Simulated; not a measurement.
The numbers below are computed, except where a source is named.
Exchange energies: the exact (Fock) value of the Kohn-Sham orbitals and density-functional approximations, as 100 (|E| - |E exact|)/|E exact|, negative where the magnitude is too small. Species: Cd [Kr] 4d10 5s2; No [Rn] 5f14 7s2; Co4+ [Ar] 3d5. Level of theory: non-relativistic Kohn-Sham, LDA (Slater exchange, Perdew-Wang correlation), spin-polarised, spherical densities, point nucleus (a radial shooting solver on a logarithmic mesh with Libxc functionals). Every spin shell is full or empty, so the densities are truly spherical. Functionals are evaluated on that one density, not self-consistently.

exact (hartree): Cd -148.688; No -511.608; Co4+ -56.5562
LDA: Cd -4.88; No -3.35; Co4+ -6.48
B88: Cd +0.08; No +0.10; Co4+ +0.03
PW91: Cd +0.05; No +0.08; Co4+ -0.05
PW86: Cd -0.12; No -0.42; Co4+ +0.19
OPTX: Cd +1.23; No +2.23; Co4+ +0.56
WC: Cd -0.82; No -0.51; Co4+ -1.22
AM05: Cd -4.54; No -3.20; Co4+ -5.81
G96: Cd +0.39; No +0.52; Co4+ +0.25
EV93: Cd -0.23; No -0.52; Co4+ +0.42
APBE: Cd +0.37; No +0.24; Co4+ +0.46
TPSS: Cd -0.23; No -0.44; Co4+ +0.03
SCAN: Cd +0.21; No +0.03; Co4+ +0.26
r2SCAN: Cd -0.06; No -0.21; Co4+ -0.01
MS2: Cd -0.53; No -0.64; Co4+ -0.25
MVS: Cd +0.09; No +0.05; Co4+ -0.06

Run times: 3 timed runs behind this needed 0.15 to 0.35 s of wall time each, on one thread (processor not recorded).
